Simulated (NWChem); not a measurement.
```
          SMILES  formula       geometry optimised at
-  -------------  -------  --------------------------
A  [AlH2][N](C)C  C2H8AlN  B3LYP/6-31G* (spherical d)
B        CBN=C=O  C2H4BNO  B3LYP/6-31G* (spherical d)
C    C#CB(F)OC#N  C3HBFNO  B3LYP/6-31G* (spherical d)
D     C1B(CN=1)O  C2H4BNO  B3LYP/6-31G* (spherical d)
```

Rank by dipole moment, lowest first, as NWChem gives it at PW6B95/def2-TZVP. Flexible species stand in one conformer each, which need not be the lowest.

A (0.98 D), B (1.87 D), D (2.63 D), C (3.22 D)
